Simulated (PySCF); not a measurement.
This PySCF input asks for the NMR shieldings of SMILES [GeH2]([NH]CC)[N](C)C, C$_{4}$H$_{14}$GeN$_{2}$; the geometry comes from GFN2-xTB.

```python
import basis_set_exchange as bse
import numpy as np
from pyscf import gto, dft
from pyscf.prop import nmr

atoms = """
C     2.747524    1.194432   -0.189326
C     1.981565   -0.116833   -0.051588
N     1.044771   -0.289236   -1.147482
Ge   -0.531912   -1.154173   -0.985664
N    -1.369930   -0.322986    0.403947
C    -2.455610   -0.964269    1.108896
C    -1.484258    1.117937    0.419630
H     3.419350    1.329497    0.654581
H     2.054274    2.031029   -0.224486
H     3.333941    1.195538   -1.106032
H     2.697079   -0.949364    0.009212
H     1.398385   -0.107007    0.872038
H     1.524453   -0.374339   -2.032240
H    -1.122392   -1.051217   -2.381104
H    -0.511431   -2.605328   -0.544586
H    -3.437797   -0.704056    0.693014
H    -2.444247   -0.662173    2.160857
H    -2.330447   -2.045205    1.054620
H    -0.652692    1.545777   -0.137232
H    -1.445395    1.482924    1.450955
H    -2.424152    1.465994   -0.028481
"""
names = dict.fromkeys(["C", "N", "Ge", "H"], "pcSseg-1")
basis = {el: gto.basis.parse(bse.get_basis(n, elements=[el], fmt="nwchem")) for el, n in names.items()}
mol = gto.M(atom=atoms, basis=basis, charge=0, verbose=0)
mf = dft.RKS(mol, xc="PBE0")
mf.grids.level = 2
mf.grids.alignment = dft.numint.BLKSIZE   # the property module wants whole blocks of grid points
mf.conv_tol = 1e-9
mf.kernel()

calc = nmr.RKS(mf)   # GIAO
C = mf.mo_coeff
Co = C[:, mf.mo_occ > 0]
resp = mf.gen_response(singlet=True, hermi=2)
def vind(x):   # induced exchange potential for any number of trial vectors
    d = np.einsum("pi,xij,qj->xpq", C, 2 * x.reshape(-1, C.shape[1], Co.shape[1]), Co, optimize=True)
    return np.einsum("xpq,pi,qj->xij", resp(d - d.transpose(0, 2, 1)), C, Co, optimize=True).ravel()
mo1, _ = nmr.rhf.solve_mo1(calc, with_cphf=vind)
sigma = calc.kernel(mo1)
for i, s in enumerate(sigma):   # ppm
    print("%2d %-2s %9.2f" % (i, mol.atom_pure_symbol(i), np.trace(s) / 3))
```

Task: What does it print?

Result: 
```
 0 C     164.13
 1 C     145.95
 2 N     226.94
 3 Ge   1351.95
 4 N     246.11
 5 C     144.42
 6 C     146.69
 7 H      30.59
 8 H      30.46
 9 H      30.63
10 H      28.67
11 H      28.78
12 H      31.88
13 H      26.81
14 H      26.81
15 H      29.27
16 H      29.03
17 H      28.83
18 H      28.29
19 H      29.32
20 H      29.41
```

These numbers come from an equivalent density-fitted implementation of the same equations, which agrees with the script to about 0.01 ppm for H and up to a few tenths of a ppm for heavy atoms, so last digits may differ.

Relativistic effects, spin–orbit coupling among them, are left out; they matter for Ge and for the light atoms bonded to it.

Size and cost of the density-fitted run: 213 basis functions, 99 s wall time on 1 thread of an Arm Neoverse N1, shared host; peak memory 0.95 GiB.
